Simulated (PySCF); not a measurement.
B(H)2(Me)(NH3) (CH8BN), SMILES BC.N (of its parts, which are bonded in the computed structure), neutral, multiplicity 1.

Geometry optimised at B3LYP-D3(BJ)/def2-SVP.

These are ωB97X/def2-TZVPD (PySCF) values and carry that method's errors.

Symmetry labels are those of the subgroup Cs that the program uses (full group Cs).

Computed valence orbital energies around the gap with their symmetry:
```tsv
orbital	symmetry	energy (eV)
HOMO−7	A'	-17.92
HOMO−6	A"	-17.92
HOMO−5	A'	-16.76
HOMO−4	A'	-13.20
HOMO−3	A"	-12.90
HOMO−2	A'	-11.71
HOMO−1	A'	-10.24
HOMO	A"	-9.89
LUMO	A'	1.24
LUMO+1	A'	2.46
LUMO+2	A'	2.58
LUMO+3	A"	3.03
```
